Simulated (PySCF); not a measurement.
Someone meant to run B3LYP/STO-3G (PySCF) on CHF3O3S, triplet, at the geometry of the source list (a higher spin typed on purpose: for a closed-shell molecule this is an excited state) (in this run its highest filled SCF level lies above zero, so its values depend strongly on the basis, on diffuse functions most of all).

Input for PySCF:
```python
from pyscf import gto, scf, dft

mol = gto.M(
    atom='''
O 
S  1 1.581577
O  2 1.420552 1 109.014483
O  2 1.411918 3 121.528935 1 -129.034440
C  2 1.865477 4 108.225721 1 -105.656234
F  5 1.320602 2 111.084993 4 -69.229721
F  5 1.321016 6 109.525874 2 -121.959606
F  5 1.328896 5 109.185637 7 -119.168153
H  1 0.961360 2 112.690249 4 144.558299
''',
    basis='sto-3g',
    charge=0,
    spin=2,
    verbose=4,
)

mf = dft.UKS(mol)
mf.xc = 'b3lyp'
mf.kernel()
mf.analyze()
```

The log (banner, timings and long lists left out):

```
SCF conv_tol = 1e-09
SCF conv_tol_grad = None
SCF max_cycles = 50
direct_scf = True
direct_scf_tol = 1e-13
number electrons alpha = 38  beta = 36
XC library pyscf.dft.libxc version 7.1.2
    S. Lehtola, C. Steigemann, M. J. T. Oliveira, and M. A. L. Marques,  SoftwareX 7, 1–5 (2018)
XC functionals = b3lyp
    P. J. Stephens, F. J. Devlin, C. F. Chabalowski, and M. J. Frisch,  J. Phys. Chem. 98, 11623 (1994)
radial grids:
    Treutler-Ahlrichs [JCP 102, 346 (1995); DOI:10.1063/1.469408] (M4) radial grids

becke partition: Becke, JCP 88, 2547 (1988); DOI:10.1063/1.454033
pruning grids: <function nwchem_prune>
grids dens level: 3
symmetrized grids: False
atomic radii adjust function: <function treutler_atomic_radii_adjust>
small_rho_cutoff = 0
Set gradient conv threshold to 3.16228e-05
site-packages/pyscf/lib/linalg_helper.py:1407: UserWarning: site-packages/pyscf/scf/addons.py:379: matrix a is not strictly positive definite
  warnings.warn('%s:%s: matrix a is not strictly positive definite' %
Traceback (most recent call last):
  File "site-packages/pyscf/lib/linalg_helper.py", line 1401, in cho_solve
  File "site-packages/scipy/linalg/_basic.py", line 300, in solve
  File "site-packages/scipy/linalg/_basic.py", line 84, in _format_emit_errors_warnings
numpy.linalg.LinAlgError: A singular matrix detected: slice(s) [0] are singular.

During handling of the above exception, another exception occurred:

Traceback (most recent call last):
  File "input.py", line 23, in <module>
  File "<string>", line 2, in kernel
  File "site-packages/pyscf/scf/hf.py", line 2099, in scf
  File "site-packages/pyscf/scf/hf.py", line 127, in kernel
  File "site-packages/pyscf/scf/uhf.py", line 931, in get_init_guess
  File "site-packages/pyscf/scf/hf.py", line 2047, in get_init_guess
  File "site-packages/pyscf/scf/uhf.py", line 944, in init_guess_by_minao
  File "site-packages/pyscf/scf/hf.py", line 483, in init_guess_by_minao
  File "site-packages/pyscf/scf/addons.py", line 379, in project_mo_nr2nr
  File "site-packages/pyscf/lib/linalg_helper.py", line 1409, in cho_solve
  File "site-packages/scipy/linalg/_basic.py", line 300, in solve
  File "site-packages/scipy/linalg/_basic.py", line 84, in _format_emit_errors_warnings
numpy.linalg.LinAlgError: A singular matrix detected: slice(s) [0] are singular.
```

### Question
Diagnose this run.

### Answer
Row 8 names one atom for both the bond and the angle. The program stops before any SCF cycle: `numpy.linalg.LinAlgError: A singular matrix detected: slice(s) [0] are singular.`. Mend: name two different atoms.
```diff
 F  5 1.321016 6 109.525874 2 -121.959606
-F  5 1.328896 5 109.185637 7 -119.168153
+F  5 1.328896 6 109.185637 7 -119.168153
 H  1 0.961360 2 112.690249 4 144.558299
```
The mended run converges to -949.03666 Eh.
